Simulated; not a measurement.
Reaction (redistribution): `[ZnH][O][SiH2]Br` + `CC[SiH2]F` → `CC[SiH2]Br` + `F[SiH2][O][ZnH]`

Gas-phase electronic energies from the program, PBE0-D4/def2-TZVP geometries. CCSD(T)/CBS adds triple-zeta CCSD(T) − MP2 to the extrapolated MP2 energy (def2 sets, frozen cores). This one scheme is used for every species. Functionals use def2-TZVPP. B3LYP here is the variant with VWN-RPA as its local correlation; programs differ in this. For Br outer-core shells are correlated without core-valence functions, which leaves a few kJ/mol of doubt a bond. Scalar relativity is left out up to krypton. One conformer a species, not always the lowest.

`[ZnH][O][SiH2]Br`:

```xyz
7

Zn   -1.656    1.026    0.045
O    -0.029    0.700    0.733
Si    1.027   -0.398    0.229
Br    0.108   -1.481   -1.526
H    -3.038    1.392   -0.444
H     2.283    0.200   -0.280
H     1.306   -1.439    1.244
```

`CC[SiH2]F`:

Z-matrix (Å, degrees):
```
C
C 1 1.527
H 1 1.092 2 111.3
H 1 1.093 2 111.5 3 120.1
H 1 1.093 2 111.4 3 -119.8
Si 2 1.859 1 114.0 3 60.3
H 2 1.097 1 110.7 3 -178.9
H 2 1.096 1 110.7 3 -61.9
F 6 1.606 2 109.3 1 -59.8
H 6 1.486 2 111.3 1 58.2
H 6 1.486 2 111.7 1 -178.5
```

`CC[SiH2]Br`:

Z-matrix (Å, degrees):
```
C
C 1 1.527
H 1 1.092 2 111.2
H 1 1.093 2 111.6 3 -119.9
H 1 1.093 2 111.6 3 119.9
Si 2 1.865 1 112.2 3 -180.0
H 2 1.095 1 110.9 3 -58.9
H 2 1.095 1 110.9 3 58.9
Br 6 2.229 2 110.1 1 -180.0
H 6 1.484 2 111.4 1 -61.1
H 6 1.484 2 111.4 1 61.1
```

`F[SiH2][O][ZnH]`:

Cartesian coordinates in Å:
```
F -1.816 0.601 -0.172
Si -0.787 -0.552 -0.609
O 0.660 -0.270 0.019
Zn 1.594 0.835 1.045
H -1.350 -1.826 -0.101
H -0.740 -0.527 -2.091
H 2.438 1.740 1.908
```

**Question.** Is it downhill or uphill in electronic energy at CCSD(T)/CBS, and by how much? (Estimate.)

**Answer.** The program gave: Downhill: ΔE = -8.5 kJ/mol.

**Question.** What do these levels give: LDA (SPW92), r2SCAN-D4, B3LYP-D4, r2SCANh-D4, CAM-B3LYP-D4, ωB97X-V, B3LYP, r2SCAN0, CCSD(T)/def2-SVP, SCS-MP2/def2-TZVPP, MP2/def2-QZVPP, HF/CBS(def2)? (An estimate is asked.)

**Answer.** Computed: LDA (SPW92) -6.8, r2SCAN-D4 -6.4, B3LYP-D4 -8.1, r2SCANh-D4 -7.0, CAM-B3LYP-D4 -10.0, ωB97X-V -8.3, B3LYP -10.4, r2SCAN0 -7.9, CCSD(T)/def2-SVP -8.4, SCS-MP2/def2-TZVPP -10.9, MP2/def2-QZVPP -10.3, HF/CBS(def2) -12.6 kJ/mol.

Largest T1 diagnostic among the species: 0.015.

Leaving LDA and LC-ωPBE aside and taking each functional with its dispersion term where it has one, the values, not all of them listed here, spread over 4.8 kJ/mol, from B2PLYP to revPBE-D4.

Wall times of runs on species here (7 to 11 atoms): revPBE-D4/def2-TZVPP single point (4 runs), 1.6 to 2.1 s each on 2 to 4 threads; PBE0-D4/def2-TZVPP single point (4 runs), 2.4 to 3.7 s each on 2 to 4 threads; r2SCAN-D4/def2-TZVPP single point (4 runs), 3.4 to 5 s each on 2 to 4 threads; r2SCANh-D4/def2-TZVPP single point (4 runs), 3.7 to 6 s each on 2 to 4 threads; PBE0-D4/def2-TZVP relaxation (4 runs), 19 to 42 s each on 2 to 4 threads, plus one NVIDIA H100 GPU for one of the runs; PBE0-D4/def2-TZVP vibrational analysis (4 runs), 86 s to 2.1 min each on 2 to 4 threads, plus one NVIDIA H100 GPU for one of the runs. They ran on various AMD EPYC, Arm Neoverse and Intel Xeon processors. The hosts and some GPUs were shared, and the program was a development build.
